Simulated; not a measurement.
The numbers below are computed, except where a source is named.
Isoelectronic series with 63 electrons, each ion in its NIST ground configuration. Code: a radial shooting solver on a logarithmic mesh with Libxc functionals. Model: scalar-relativistic Kohn-Sham, PBE, spin-polarised, spherical densities, finite nucleus; open shells are filled with parallel spins first (spin-orbit coupling, left out, can overturn this in heavy ions); Fermi nuclear charge, rms radius of each element as measured or else 0.836 A^(1/3) + 0.57 fm. Total energies (hartree) and orbital eigenvalues (eV) (* marks an orbital that is empty in some or all of the ions):

| ion | configuration | E (hartree) | 6s down* | 6s up* | 4f up | 5p down* |
|---|---|---|---|---|---|---|
| Eu | [Xe] 4f7 6s2 | -10843.6049 | -3.4584 | -3.7225 | -4.1008 | -22.2257 |
| Lu8+ | [Kr] 4d10 4f13 5s2 5p2 | -14542.5009 | -80.3361 | -81.8816 | -133.8930 | -140.5094 |
| Au16+ | [Kr] 4d10 4f14 5s2 5p1 | -18919.4476 | -225.1123 | -226.4325 | -412.9963 | -357.4511 |
| Am32+ | [Kr] 4d10 4f14 5s2 5p1 | -29901.3118 | -700.2063 | -702.3005 | -1344.420 | -1038.494 |
| Lr40+ | [Kr] 4d10 4f14 5s2 5p1 | -36672.1732 | -1035.456 | -1037.956 | -1978.626 | -1500.864 |

Estimate the row of Fr24+ ([Kr] 4d10 4f14 5s2 5p1).

Answer. E (hartree) -24016.3220; 6s down* -431.4741; 6s up* -433.1862; 4f up -821.5690; 5p down* -657.7465.

Time and hardware: 6 timed runs behind this took 0.25 to 0.27 s of wall time each (median 0.26 s), on one thread (processor not recorded).
